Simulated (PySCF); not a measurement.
An element was calculated at PBE0 (PySCF 2.14, spin-free X2C, a triple-zeta basis, no spin-orbit coupling), in the ground configurations that NIST lists.

| Item | Value |
| --- | --- |
| electron affinity | 1.900 eV |
| first ionisation energy | 8.306 eV |
| second ionisation energy | 17.942 eV |
| third ionisation energy | 26.206 eV |
| polarisability of the atom | 46.3 bohr³ |

Q: Which element is it?

A: Polonium (Po, Z = 84), in aug-cc-pwCVTZ-DK3. NIST lists 8.418, 19.3 ± 1.7, 27.3 ± 0.7 eV for these ionisation energies.
